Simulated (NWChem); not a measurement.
```csv
,SMILES,formula,geometry optimised at
A,[Si](Br)OC,"CH3BrOSi, singlet",PBE-D3(BJ)/def2-SVP
B,C(C(F)=C)(F)=C,C4H4F2,B3LYP/6-31G* (spherical d)
C,C[Si@H](Cl)F,CH4ClFSi,PBE-D3(BJ)/def2-SVP
D,N[SiH](F)F,SiNH3F2,PBE0/def2-SVP
```

Task: Rank by dipole moment, lowest first, as NWChem gives it at PBE/pcseg-1. Flexible species stand in one conformer each, which need not be the lowest.

Result: B (0.00 D), A (1.83 D), C (2.47 D), D (2.90 D)
